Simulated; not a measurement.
`O[Si](O)(O)O[SiH2]F` + `CO[SiH2]S` → `CO[SiH2]S[SiH2]F` + `O[Si](O)(O)O`  (ligand exchange at the Si–O bond)

Gas-phase electronic energies from the program, PBE0-D4/def2-TZVP geometries. CCSD(T)/CBS is the MP2 limit (def2-TZVPP, def2-QZVPP) plus CCSD(T) − MP2 in def2-TZVPP, frozen cores. This one scheme is used for every species. Functionals use def2-TZVPP. Each species was taken in one conformer, which may not be the lowest.

Is it downhill or uphill in electronic energy at CCSD(T)/CBS, and by how much? (Estimate.)

The program gave: Uphill: ΔE = +0.57 eV.

What do these levels give: ωB97M-V, r2SCAN, HF/def2-TZVPP, MP2/def2-TZVPP, CCSD(T)/def2-TZVPP, MP2/CBS(def2)? (Best estimate.)

Computed: ωB97M-V 0.55, r2SCAN 0.54, HF/def2-TZVPP 0.85, MP2/def2-TZVPP 0.56, CCSD(T)/def2-TZVPP 0.60, MP2/CBS(def2) 0.53 eV.

Largest T1 diagnostic among the species: 0.012.

In def2-TZVPP, CCSD(T) changes the Hartree–Fock value by −0.25 eV (the triples alone add −0.05 eV) and MP2 changes it by −0.29 eV. The D4 term adds −0.08 eV with B3LYP and −0.04 eV with PBE0; it sums over pairs of atoms, weighted by their polarisabilities, and B3LYP, whose exchange is more repulsive, gets the larger term. From PBE to PBE0 (25 % exact exchange), in def2-TZVPP and without D4, ΔE moves by +0.05 eV.

B3LYP here is the variant with VWN-RPA as its local correlation; programs differ in this.

Wall-clock times of runs on species here (9 to 13 atoms): PBE0-D4/def2-TZVPP single point (4 runs), 1.8 to 20 s each on 2 threads, plus one NVIDIA H100 GPU for 2 of the runs; PBE0-D4/def2-TZVP vibrational analysis (2 runs), 42 s to 4.1 min each on 2 threads, plus one NVIDIA H100 GPU for one of the runs. The processor was AMD EPYC 7R13 (where recorded). Some hosts and some GPUs were shared, so the times are rough. The program was a development build.
